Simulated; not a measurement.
An input meant for Li₆N₂ (charge 0, triplet).

```yaml
crystal:
  periodic: [false, false, false]
  atoms:
    - {symbol: Li, position_ang: [-2.297043, -0.787936, -1.102519]}
    - {symbol: Li, position_ang: [1.433528, -3.624386, -4.700760]}
    - {symbol: Li, position_ang: [2.351079, 0.872517, -0.939202]}
    - {symbol: Li, position_ang: [-1.597533, 4.541395, -0.797840]}
    - {symbol: Li, position_ang: [1.264261, -3.660153, 1.219941]}
    - {symbol: Li, position_ang: [-0.639496, 1.391552, 4.153834]}
    - {symbol: N, position_ang: [0.165778, -0.588159, 1.453491]}
    - {symbol: N, position_ang: [-0.680555, 1.855171, 0.713054]}
basis:
  gaussian: {orbitals: def2-SVP}
magnetization: {spin_polarized: true, initial_magnetization: 2}
hamiltonian: {xc: {name: SPW92}}
```

```sh
$ dft run in.yaml --threads 4 --pin off --events-out ev --progress --plain --max-ram 3916MiB
```

Shortened log:

```
Functional definition: SPW92
1160 factors; their error is unknown
mean field evaluation 1: about -4071.6038 eV, gradient 8.9e1 eV
mean field evaluation 2: about -3366.6336 eV, gradient 7.7e1 eV
mean field evaluation 4: about -3658.4854 eV, gradient 1.9e2 eV
mean field evaluation 8: about -4141.3366 eV, gradient 3.1e0 eV
mean field evaluation 16: about -4143.9588 eV, gradient 7.4e-1 eV
mean field evaluation 32: about -3366.4514 eV, gradient 7.9e1 eV
mean field evaluation 64: about -4136.7151 eV, gradient 1.2e1 eV
mean field evaluation 96: about -4142.6213 eV, gradient 5.1e0 eV
mean field evaluation 128: about -4141.7863 eV, gradient 4.3e0 eV
mean field evaluation 160: about -4142.8483 eV, gradient 8.3e-1 eV
mean field -4143.86928629 eV, -152.2843874558 hartree, gradient 1.2e-5 eV, S^2 4.642911; 12 other end points of the search recorded, 0 dependent functions left out
reference -4143.86934992 eV, -152.2843897940 hartree; 17, 15 occupied and 65, 67 virtual orbitals, 1160 factors
Total energy: -4143.86934992 eV, -152.2843897940 hartree
```

(1) Something in this input is off. What?

Answers

(1) The coordinates are in bohr but typed as ångström. Self-consistency was reached. The result belongs to that input, not to the species as meant. The charge 0 triplet is spin-contaminated (final ⟨S²⟩ up to 4.64, 2.00 for a pure state).

Run time: the run behind this (8 atoms in its input) took 4.3 s on 4 threads of Arm Neoverse V2. The host was shared, and the program was a development build.
